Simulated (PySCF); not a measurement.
C3H12OSiZr ((Me)3Zr-O-SiH3) (singlet state). Level of theory: PySCF, PBE0-D3(BJ)/def2-SVP geometry optimisation, gas phase, def2 core potentials past Kr.

```
atom  x, y, z in Å
Zr1    0.0600    0.1823   -0.3305
C2     0.9738   -1.2276   -1.7831
C3    -1.8438    0.9309   -1.1966
C4     1.4353    1.9071   -0.0907
O5    -0.2480   -0.7003    1.3674
Si6   -0.5299   -1.4620    2.8163
H7     2.0547   -1.3659   -1.5959
H8     0.8674   -0.8286   -2.8100
H9     0.5065   -2.2285   -1.7689
H10   -2.1527    1.8873   -0.7349
H11   -2.6840    0.2231   -1.0815
H12   -1.7148    1.1163   -2.2800
H13    1.1773    2.6896   -0.8301
H14    1.4102    2.3758    0.9087
H15    2.4802    1.6017   -0.2879
H16    0.7616   -1.9196    3.4086
H17   -1.1950   -0.5189    3.7641
H18   -1.4152   -2.6456    2.6029
```

**Question.** Which two atoms are farthest apart?

**Answer.** H12···H16, 6.91 Å; the next longest distance is 6.90 Å.

**Question.** Where is the centre of mass (commonest isotopes), and what is the radius of gyration?

**Answer.** Mass 181.970 u; centre at (-0.036, -0.088, 0.184) Å; Rg = √(Σ m r²/M) = 1.913 Å. As Ia + Ib + Ic = 2 Σ m r², the three principal moments sum to 1332.1 u·Å².

**Question.** What is the repulsion energy of the bare nuclei, Σ ZA·ZB/RAB?

**Answer.** 621.59 Eh over 153 pairs, with full nuclear charges and distances in bohr; the largest single term is 87.37 Eh (Zr1 with O5).

**Question.** Work out the bond lengths Zr1–C2, C2–H7, C2–H8, C3–H12, C4–H13, C4–H15, Si6–H16 in pm.

**Answer.** For Zr1–C2 the difference vector is (0.9138, -1.4099, -1.4526) Å, of length 2.2210 Å. Zr1–C2 222.1; C2–H7 110.6; C2–H8 110.7; C3–H12 110.7; C4–H13 110.7; C4–H15 110.6; Si6–H16 149.3 pm.

**Question.** How far apart are these pairs, which share no bond: Zr1···H16, C4···H9, H8···H11, H9···H14, H10···H15?

**Answer.** Zr1···H16 4.346 Å (3 bonds apart); C4···H9 4.559 Å (3 bonds apart); H8···H11 4.087 Å (4 bonds apart); H9···H14 5.402 Å (4 bonds apart); H10···H15 4.663 Å (4 bonds apart).

**Question.** Give the dihedral angles C4–Zr1–C2–H7, C3–Zr1–C2–H7, C3–Zr1–C4–H14.

**Answer.** C4–Zr1–C2–H7 43° (synclinal); C3–Zr1–C2–H7 160° (antiperiplanar); C3–Zr1–C4–H14 94° (anticlinal). Dihedral signs follow IUPAC: positive where, seen along the central bond, the front bond turns clockwise onto the rear one.

**Question.** Write the matrix of distances between heavy atoms (Å, lower triangle).

**Answer.** 
```
Zr1   0.000
C2    2.221  0.000
C3    2.221  3.597  0.000
C4    2.219  3.592  3.596  0.000
O5    1.938  3.420  3.432  3.429  0.000
Si6   3.599  4.845  4.853  4.865  1.661  0.000
```

No PBE0-D3(BJ)/def2-SVP frequencies stand behind this structure, so it isn't proved a minimum.

The PBE0-D3(BJ)/def2-SVP geometry optimisation behind this (18 atoms in its input) took 4.3 min on one thread of AMD EPYC 7B13, with a peak memory of 0.69 GiB. The host was shared, so the time is rough.
